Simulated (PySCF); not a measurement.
Orbital picture of AcB

UHF at R = 2.455 Å; Ac ANO-RCC-VDZP, B ANO-RCC-VDZP; spin-free X2C with a Gaussian nucleus (PySCF 2.14). State: quintet, about 0.1 electrons in the 5f shell (Mulliken). Only the outer orbitals are listed, counted within each symmetry.

| spin | orbital | occ. | ε (eV) | on Ac (%) | main shells (%) |
| --- | --- | --- | --- | --- | --- |
| α | 16σ | 1 | -27.02 | 93 | 93 Ac p |
| α | 9π | 1 | -26.31 | 100 | 100 Ac p |
| α | 9π | 1 | -26.31 | 100 | 100 Ac p |
| α | 17σ | 1 | -14.17 | 22 | 78 B s, 10 Ac d |
| α | 18σ | 1 | -6.82 | 29 | 67 B p, 13 Ac d, 11 Ac s |
| α | 10π | 1 | -6.27 | 47 | 52 B p, 40 Ac d |
| α | 10π | 1 | -6.27 | 47 | 52 B p, 40 Ac d |
| α | 19σ | 1 | -5.64 | 97 | 72 Ac s, 20 Ac d |
| α | 11π | 0 | 0.29 | 100 | 84 Ac p, 16 Ac d |
| α | 11π | 0 | 0.29 | 100 | 84 Ac p, 16 Ac d |
| α | 20σ | 0 | 0.86 | 91 | 69 Ac p, 20 Ac d, 12 B p |
| β | 9π | 1 | -25.67 | 100 | 100 Ac p |
| β | 9π | 1 | -25.67 | 100 | 100 Ac p |
| β | 16σ | 1 | -25.38 | 96 | 96 Ac p |
| β | 17σ | 1 | -9.08 | 31 | 67 B s, 14 Ac d, 10 Ac s |
| β | 18σ | 0 | 0.01 | 98 | 70 Ac s, 24 Ac p |
| β | 10π | 0 | 1.52 | 101 | 90 Ac p, 11 Ac d |
| β | 10π | 0 | 1.52 | 101 | 90 Ac p, 11 Ac d |

Which are the highest filled and the lowest empty level, where do they sit, and how wide is the gap?

Highest filled α 19σ at -5.64 eV (in %: 72 Ac s, 20 Ac d); lowest empty β 18σ at 0.01 eV (in %: 70 Ac s, 24 Ac p); the gap at UHF is 5.65 eV. An empty level above zero is unbound, and its energy depends on the basis.

The bond order (Mayer) is 1.98, the ⟨S²⟩ is 6.007 and the charge on Ac (Mulliken, basis-dependent) is 0.39. The charge on Ac (Löwdin, basis-dependent) is 0.26 and the dipole moment (positive dipole means Ac(−)B(+)) is -7.12 D. The polarisability along the bond is 185.5 bohr³ and the polarisability across the bond is 234.6 bohr³.

Shares are Mulliken populations and can fall outside 0 to 100 %.

Spin–orbit coupling is left out, which matters for elements this heavy, above all for dissociation energies. The state is the lowest single determinant that the PBE0 search found; with open d or f shells the true ground state can be another one.
